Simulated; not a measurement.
Ti(C5H4vinyl)Cl3 (C7H7Cl3Ti). Total charge 0; triplet. Geometry PBE-D4/def2-SVP, that of the neutral singlet; atoms count from 1.

Cartesian coordinates in Å:
```
Ti -0.625 0.993 1.093
C 0.215 -0.655 -0.387
C 1.513 -1.243 -0.062
C 2.713 -0.777 -0.470
C -1.047 -1.122 0.115
C -2.067 -0.240 -0.327
C -1.452 0.781 -1.116
C -0.056 0.530 -1.155
H 1.472 -2.139 0.581
H 3.645 -1.283 -0.176
H 2.813 0.128 -1.091
H -1.182 -1.989 0.773
H -3.131 -0.297 -0.068
H -1.965 1.642 -1.563
H 0.691 1.157 -1.652
Cl -0.281 -0.176 2.949
Cl -2.354 2.299 1.567
Cl 1.098 2.390 0.989
```

At PBE0-D4/def2-TZVP a singlet of charge 0 lies 2.41 eV below the triplet at the same geometry.

Question: Estimate the Mulliken populations from the PBE0/def2-TZVP orbitals of the program.

Answer: 
```
atom  charge (e)  spin (α − β)  d electrons
 Ti1        0.63          0.90         2.56
  C2        0.16          0.35            –
  C3       -0.14         -0.09            –
  C4       -0.18          0.53            –
  C5       -0.18         -0.05            –
  C6       -0.08          0.16            –
  C7       -0.06          0.13            –
  C8       -0.20         -0.03            –
  H9        0.15          0.00            –
 H10        0.16         -0.02            –
 H11        0.15         -0.02            –
 H12        0.17          0.00            –
 H13        0.17         -0.01            –
 H14        0.17         -0.01            –
 H15        0.17          0.00            –
Cl16       -0.38          0.02            –
Cl17       -0.34          0.13            –
Cl18       -0.39          0.01            –
```
Mulliken values and Mayer orders depend strongly on the basis.

Question: Where does the spin sit?

Answer: Summed by element: Ti 0.90, C 0.99, H -0.05, Cl 0.17, of 2 unpaired in all. Largest on single atoms: Ti1 0.90, C4 0.53, C2 0.35.

Question: And the Mayer bond orders between bonded heavy atoms (over 0.3)?

Answer: Ti1–Cl16 1.02 (2.22 Å); Ti1–Cl17 1.03 (2.22 Å); Ti1–Cl18 1.00 (2.22 Å); C2–C3 1.27 (1.46 Å); C2–C5 1.07 (1.44 Å); C2–C8 1.07 (1.44 Å); C3–C4 1.59 (1.35 Å); C5–C6 1.44 (1.42 Å); C6–C7 1.14 (1.43 Å); C7–C8 1.45 (1.42 Å).
